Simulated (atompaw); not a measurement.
## Scattering properties, PAW (atompaw) potential for Hf (Z = 72)

* Element: hafnium
* Generator: atompaw 4.2.0.5
* Type: PAW
* Functional: PBEsol
* Relativity: scalar-relativistic
* Frozen core: [Xe] 4f14
* Valence charge: 4
* Reference configuration: 5d2 6s2 6p0
* Partial waves: 6s (bound): rc 3.00 bohr; 6s channel at 2.2 Ry: rc 2.70 bohr; 6p (bound, empty): rc 3.00 bohr; 6p channel at 1.45 Ry: rc 3.00 bohr; 5d (bound): rc 3.00 bohr; 5d channel at 1.1 Ry: rc 3.00 bohr
* Local potential: bessel scheme, radius 2.70 bohr
* Core correction: smooth core density matched at 2.75 bohr
* Augmentation charge: sinc compensation charge, radius 2.20 bohr; PAW radius 3.00 bohr; waves and projectors: custom rrkj gramschmidtortho

The phase is arctan(r·u′/u) with u = r·R(r), unwrapped; energies in Ry, scanned from -2 to 5 Ry. A pole is an energy at which the radial function vanishes at the test radius. The pseudo phase is shifted by a multiple of π to meet the all-electron one at the reference energy, and phase errors are pseudo minus all-electron; the curves can meet again beyond the range given. Levels narrower than the energy grid can be missing from the lists of poles.

Q: For each channel, where are the poles, and over which energies does the pseudopotential scatter like the atom?

A:

```tsv
channel	radius (bohr)	reference energy (Ry)	poles, all-electron	poles, pseudo	unbroken range about the reference energy with phases within 0.05 rad	phase error 1 Ry above the reference energy (rad)
s	3.00	-0.38	1.36	1.36	below 4.0	-0.000
p	3.00	-0.10	2.67	2.17, 3.13	below 2.2	-0.004
d	3.00	-0.20	0.28, 4.99	0.28, 4.90	the whole range	-0.000
```

Phases in the d channel:

```json
{"E (Ry)": "-2.00", "all-electron": "1.322", "pseudo": "1.321"}
{"E (Ry)": "-1.52", "all-electron": "1.275", "pseudo": "1.275"}
{"E (Ry)": "-1.04", "all-electron": "1.181", "pseudo": "1.181"}
{"E (Ry)": "-0.56", "all-electron": "0.829", "pseudo": "0.828"}
{"E (Ry)": "-0.08", "all-electron": "-1.203", "pseudo": "-1.203"}
{"E (Ry)": "0.40", "all-electron": "-1.625", "pseudo": "-1.625"}
{"E (Ry)": "0.88", "all-electron": "-1.772", "pseudo": "-1.772"}
{"E (Ry)": "1.36", "all-electron": "-1.927", "pseudo": "-1.928"}
{"E (Ry)": "1.84", "all-electron": "-2.265", "pseudo": "-2.268"}
{"E (Ry)": "2.32", "all-electron": "-3.377", "pseudo": "-3.403"}
{"E (Ry)": "2.80", "all-electron": "-4.233", "pseudo": "-4.248"}
{"E (Ry)": "3.28", "all-electron": "-4.479", "pseudo": "-4.488"}
{"E (Ry)": "3.76", "all-electron": "-4.585", "pseudo": "-4.593"}
{"E (Ry)": "4.24", "all-electron": "-4.647", "pseudo": "-4.655"}
{"E (Ry)": "4.72", "all-electron": "-4.691", "pseudo": "-4.698"}
```

Run time: the atompaw run behind this needed 26 s of wall time on one thread (processor not recorded).
